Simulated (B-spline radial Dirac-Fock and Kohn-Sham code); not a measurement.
# Rn⁶⁺: non-radiative channels of the 4p1/2 vacancy

System: Rn⁶⁺, [Xe] 4f14 5d10 6s2.

Model: a relativistic independent-particle model: LDA orbitals of the hole state, radiative multipoles to third order, Auger rates from the Coulomb interaction with a continuum orbital, Dirac-Fock energies. Program: a radial atomic solver. Kinetic energies are configuration averages from the vacuum level; the two-hole energies are estimated from single-hole states.

| transition | kinetic energy (eV) | width (meV) | share (%) |
| --- | --- | --- | --- |
| N2-N3O4 | 7.06 | 161 | 1.2 |
| N2-N3O5 | 12.08 | 266 | 2.1 |
| N2-N4N6 | 43.00 | 1660 | 12.9 |
| N2-N4N7 | 46.75 | 3690 | 28.6 |
| N2-N4O1 | 66.64 | 706 | 5.5 |
| N2-N5N6 | 69.63 | 646 | 5.0 |
| N2-N5N7 | 78.68 | 174 | 1.4 |
| N2-N5O1 | 95.99 | 111 | 0.9 |
| N2-N4O2 | 122.1 | 557 | 4.3 |
| N2-N5O2 | 151.1 | 459 | 3.6 |
| N2-N4O3 | 156.1 | 772 | 6.0 |
| N2-N5O3 | 185.5 | 103 | 0.8 |
| N2-N4O4 | 239.8 | 414 | 3.2 |
| N2-N4O5 | 244.3 | 651 | 5.0 |
| N2-N4P1 | 285.2 | 142 | 1.1 |
| N2-N6N7 | 381.7 | 248 | 1.9 |
| N2-N6O1 | 401.8 | 89.6 | 0.7 |
| N2-N6O2 | 457.2 | 367 | 2.8 |
| N2-N7O2 | 463.8 | 571 | 4.4 |
| N2-O2O3 | 563.8 | 63.6 | 0.5 |
| N2-N6O4 | 574.8 | 101 | 0.8 |
| N2-N6O5 | 579.5 | 75.3 | 0.6 |
| N2-N7O4 | 581.4 | 214 | 1.7 |
| N2-O2O5 | 650.5 | 80.5 | 0.6 |

Coster-Kronig rates are the weakest part of this model and often come out 1.5 to 2.5 times too large. Super-Coster-Kronig decay this fast strains the one-particle picture, and such widths tend to come out too large. The listed channels hold 96 % of the non-radiative rate. Summed by principal shells, of 12.9 eV in all: NNN 50.2 %, NNO 45.5 %, NOO 2.3 %, NNP 1.8 %.

Values without a named source are computed, but for edge energies of neutral atoms, which are taken from tables.
